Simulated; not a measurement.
Lv, 116 electrons, occupied as [Rn] 5f14 6d10 7s1 7p4 6f1 (a chosen configuration; the ground configuration is not known). Calculated with a radial shooting solver on a logarithmic mesh with Libxc functionals: Dirac Kohn-Sham, revPBE, spin-unpolarised, spherical densities, point nucleus; open shells are shared between the two j in proportion to 2j + 1.

Unscreened Slater integrals over Kohn-Sham orbitals (hartree). Large and small components are both included. Empty in this configuration: 7d3/2.

integral,value
"F0(6f7/2,6f7/2)",0.054266
"F2(6f7/2,6f7/2)",0.031310
"F4(6f7/2,6f7/2)",0.021346
"F6(6f7/2,6f7/2)",0.015982
"F0(6f7/2,6f5/2)",0.054279
"F2(6f7/2,6f5/2)",0.031305
"F4(6f7/2,6f5/2)",0.021341
"G2(6f7/2,6f5/2)",0.031305
"G4(6f7/2,6f5/2)",0.021341
"G6(6f7/2,6f5/2)",0.015978
"F0(6f7/2,7p3/2)",0.067078
"F2(6f7/2,7p3/2)",0.0048140
"G2(6f7/2,7p3/2)",0.00082235
"G4(6f7/2,7p3/2)",0.00052708
"F0(6f7/2,7p1/2)",0.067151
"G4(6f7/2,7p1/2)",0.00024464
"F0(6f7/2,7d3/2)",0.066354
"F2(6f7/2,7d3/2)",0.013612
"G3(6f7/2,7d3/2)",0.0046412
"G5(6f7/2,7d3/2)",0.0031545
"F0(6f5/2,6f5/2)",0.054291
"F2(6f5/2,6f5/2)",0.031300
"F4(6f5/2,6f5/2)",0.021335
"F0(6f5/2,7p3/2)",0.067158
"F2(6f5/2,7p3/2)",0.0048516
"G2(6f5/2,7p3/2)",0.00085177
"G4(6f5/2,7p3/2)",0.00054591
"F0(6f5/2,7p1/2)",0.067238
"G2(6f5/2,7p1/2)",0.00040346
"F0(6f5/2,7d3/2)",0.066416
"F2(6f5/2,7d3/2)",0.013651
"G1(6f5/2,7d3/2)",0.0083107
"G3(6f5/2,7d3/2)",0.0046744
"F0(7p3/2,7p3/2)",0.30321
"F2(7p3/2,7p3/2)",0.16593
"F0(7p3/2,7p1/2)",0.34009
"G2(7p3/2,7p1/2)",0.14841
"F0(7p3/2,7d3/2)",0.20113
"F2(7p3/2,7d3/2)",0.083054
"G1(7p3/2,7d3/2)",0.081546
"G3(7p3/2,7d3/2)",0.050545
"F0(7p1/2,7p1/2)",0.40441
"F0(7p1/2,7d3/2)",0.20871
"G1(7p1/2,7d3/2)",0.035010
"F0(7d3/2,7d3/2)",0.16287
"F2(7d3/2,7d3/2)",0.083627

Run time: the run behind this took 0.5 s of wall time on one thread of Intel Xeon Platinum 8259CL. The host was shared, so the time is rough.
